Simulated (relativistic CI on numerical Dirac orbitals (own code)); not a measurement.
# Fr⁵⁹⁺: computed level list

These numbers are calculated, not measured: Dirac-Coulomb-Breit CI, orbitals from a KLI potential per configuration, a model potential for QED, unscaled Slater integrals (own radial code, finite nucleus).

Configuration list (outside the closed core [Ne]): 3s2.3p6.3d10, 3s2.3p6.3d9.4s, 3s2.3p6.3d9.4p, 3s2.3p6.3d9.4d, 3s2.3p5.3d10.4s, 3s2.3p6.3d9.4f, 3s2.3p5.3d10.4p, 3s2.3p6.3d8.4s2, 3s2.3p5.3d10.4d, 3s2.3p6.3d8.4s.4p, 3s.3p6.3d10.4s, 3s2.3p6.3d9.5s, 3s2.3p5.3d10.4f, 3s2.3p6.3d8.4p2, 3s2.3p6.3d8.4s.4d, 3s2.3p6.3d9.5p, 3s2.3p5.3d9.4s2, 3s.3p6.3d10.4p, 3s2.3p6.3d8.4p.4d, 3s2.3p6.3d9.5d, 3s2.3p6.3d9.5f, 3s2.3p5.3d9.4s.4p, 3s2.3p6.3d9.5g, 3s2.3p6.3d8.4d2, 3s.3p6.3d10.4d, 3s2.3p5.3d9.4p2, 3s2.3p5.3d9.4s.4d, 3s.3p6.3d9.4s2, 3s.3p6.3d10.4f, 3s2.3p4.3d10.4s2, 3s2.3p5.3d10.5s, 3s2.3p6.3d9.6s, 3s2.3p5.3d9.4p.4d, 3s2.3p6.3d9.6p, 3s2.3p5.3d10.5p, 3s2.3p6.3d9.6d. Levels of other configurations are missing.

| No. | Configuration | Term | J | E (10³ cm⁻¹) | % | Next component (%) | jj configuration (%) |
| --- | --- | --- | --- | --- | --- | --- | --- |
| 1 | 3s2.3p6.3d10 | 1S | 0 | 0.0 | 100 |  | closed (100) |
| 2 | 3s2.3p6.3d9.4s | 3D | 3 | 19064.1 | 100 |  | 3d5/2^5 4s (100) |
| 3 | 3s2.3p6.3d9.4s | 1D | 2 | 19083.9 | 59 | 41 3D | 3d5/2^5 4s (100) |
| 4 | 3s2.3p6.3d9.4p | 3P° | 2 | 20114.3 | 50 | 34 3D° | 3d5/2^5 4p1/2 (100) |
| 5 | 3s2.3p6.3d9.4p | 3F° | 3 | 20124.5 | 45 | 33 1F° | 3d5/2^5 4p1/2 (100) |
| 6 | 3s2.3p6.3d9.4s | 3D | 1 | 20234.9 | 100 |  | 3d3/2^3 3d5/2^6 4s (100) |
| 7 | 3s2.3p6.3d9.4s | 3D | 2 | 20246.6 | 59 | 41 1D | 3d3/2^3 3d5/2^6 4s (100) |
| 8 | 3s2.3p6.3d9.4p | 3F° | 2 | 21283.0 | 76 | 18 1D° | 3d3/2^3 3d5/2^6 4p1/2 (100) |
| 9 | 3s2.3p6.3d9.4p | 3D° | 1 | 21320.5 | 50 | 31 1P° | 3d3/2^3 3d5/2^6 4p1/2 (100) |
| 10 | 3s2.3p6.3d9.4p | 3F° | 4 | 22071.2 | 100 |  | 3d5/2^5 4p3/2 (100) |
| 11 | 3s2.3p6.3d9.4p | 1D° | 2 | 22089.7 | 48 | 40 3P° | 3d5/2^5 4p3/2 (100) |
| 12 | 3s2.3p6.3d9.4p | 1P° | 1 | 22101.5 | 61 | 31 3P° | 3d5/2^5 4p3/2 (99) |
| 13 | 3s2.3p6.3d9.4p | 3D° | 3 | 22124.1 | 72 | 26 1F° | 3d5/2^5 4p3/2 (100) |
| 14 | 3s2.3p6.3d9.4p | 3P° | 0 | 23210.7 | 100 |  | 3d3/2^3 3d5/2^6 4p3/2 (100) |
| 15 | 3s2.3p6.3d9.4p | 3P° | 1 | 23252.9 | 49 | 43 3D° | 3d3/2^3 3d5/2^6 4p3/2 (100) |
| 16 | 3s2.3p6.3d9.4p | 3F° | 3 | 23256.5 | 53 | 40 1F° | 3d3/2^3 3d5/2^6 4p3/2 (100) |
| 17 | 3s2.3p6.3d9.4p | 3D° | 2 | 23283.0 | 54 | 21 1D° | 3d3/2^3 3d5/2^6 4p3/2 (100) |
| 18 | 3s2.3p6.3d9.4d | 3P | 1 | 23561.6 | 47 | 39 3S | 3d5/2^5 4d3/2 (98) |
| 19 | 3s2.3p6.3d9.4d | 3G | 4 | 23610.7 | 51 | 40 1G | 3d5/2^5 4d3/2 (100) |
| 20 | 3s2.3p6.3d9.4d | 3D | 2 | 23626.1 | 50 | 29 3P | 3d5/2^5 4d3/2 (99) |
| 21 | 3s2.3p6.3d9.4d | 3F | 3 | 23651.3 | 49 | 22 1F | 3d5/2^5 4d3/2 (100) |
| 22 | 3s2.3p6.3d9.4d | 1P | 1 | 23990.3 | 57 | 24 3S | 3d5/2^5 4d5/2 (99) |
| 23 | 3s2.3p6.3d9.4d | 3G | 5 | 24007.8 | 100 |  | 3d5/2^5 4d5/2 (100) |
| 24 | 3s2.3p6.3d9.4d | 3D | 3 | 24050.0 | 61 | 36 1F | 3d5/2^5 4d5/2 (100) |
| 25 | 3s2.3p6.3d9.4d | 1D | 2 | 24062.9 | 48 | 43 3P | 3d5/2^5 4d5/2 (100) |
| 26 | 3s2.3p6.3d9.4d | 3F | 4 | 24069.2 | 81 | 19 1G | 3d5/2^5 4d5/2 (100) |
| 27 | 3s2.3p5.3d10.4s | 3P° | 2 | 24131.7 | 99 |  | 3p3/2^3 4s (99) |
| 28 | 3s2.3p5.3d10.4s | 1P° | 1 | 24166.3 | 66 | 33 3P° | 3p3/2^3 4s (99) |
| 29 | 3s2.3p6.3d9.4d | 3P | 0 | 24276.9 | 78 | 22 1S | 3d5/2^5 4d5/2 (85) |
| 30 | 3s2.3p6.3d9.4d | 3D | 1 | 24770.9 | 53 | 37 1P | 3d3/2^3 3d5/2^6 4d3/2 (99) |
| 31 | 3s2.3p6.3d9.4d | 3G | 3 | 24774.7 | 83 | 16 1F | 3d3/2^3 3d5/2^6 4d3/2 (100) |
| 32 | 3s2.3p6.3d9.4d | 3F | 2 | 24833.4 | 66 | 29 1D | 3d3/2^3 3d5/2^6 4d3/2 (99) |
| 33 | 3s2.3p6.3d9.4d | 3P | 1 | 25147.4 | 41 | 15 3S | 3d3/2^3 3d5/2^6 4d5/2 (71) |
| 34 | 3s2.3p6.3d9.4d | 1S | 0 | 25167.3 | 76 | 22 3P | 3d3/2^3 3d5/2^6 4d3/2 (84) |
| 35 | 3s2.3p5.3d10.4p | 3D | 2 | 25185.7 | 37 | 25 1D | 3p3/2^3 4p1/2 (73) |
| 36 | 3s2.3p6.3d9.4d | 3G | 4 | 25194.7 | 49 | 40 1G | 3d3/2^3 3d5/2^6 4d5/2 (100) |
| 37 | 3s2.3p5.3d10.4p | 3P | 1 | 25207.4 | 36 | 21 3S | 3p3/2^3 4p1/2 (70) |
| 38 | 3s2.3p6.3d9.4d | 3D | 2 | 25224.8 | 39 | 16 3P | 3d3/2^3 3d5/2^6 4d5/2 (74) |
| 39 | 3s2.3p6.3d9.4d | 3F | 3 | 25233.5 | 51 | 25 1F | 3d3/2^3 3d5/2^6 4d5/2 (100) |
| 40 | 3s2.3p6.3d9.4f | 3P° | 0 | 25540.8 | 100 |  | 3d5/2^5 4f5/2 (100) |
| 41 | 3s2.3p6.3d9.4f | 3P° | 1 | 25576.2 | 70 | 30 3D° | 3d5/2^5 4f5/2 (94) |
| 42 | 3s2.3p6.3d9.4f | 3H° | 5 | 25612.9 | 52 | 44 1H° | 3d5/2^5 4f5/2 (100) |
| 43 | 3s2.3p6.3d9.4f | 3D° | 2 | 25629.0 | 56 | 24 3F° | 3d5/2^5 4f5/2 (96) |
| 44 | 3s2.3p6.3d9.4f | 3F° | 3 | 25660.1 | 55 | 20 3D° | 3d5/2^5 4f5/2 (97) |
| 45 | 3s2.3p6.3d9.4f | 3G° | 4 | 25669.3 | 51 | 25 1G° | 3d5/2^5 4f5/2 (100) |

Energies count from the lowest computed level; ° marks odd parity. Filled j subshells are mostly left out of the jj labels.

The mean weight of the leading LS term, summed over parents, in these 45 levels is 64 %, and that of the leading jj configuration (from the same eigenvectors) 96 %, so jj coupling describes them better and the LS labels are nominal.

At this charge energies of transitions that change n are usually good to better than 1 %, and those within a shell (Δn = 0) to a few per cent.

LS names give the leading component of a level, which can be under half, so a name can repeat, a term be missing and a line seem to break the LS rules.

The run behind this took 5.6 s of wall time on one thread (processor not recorded).
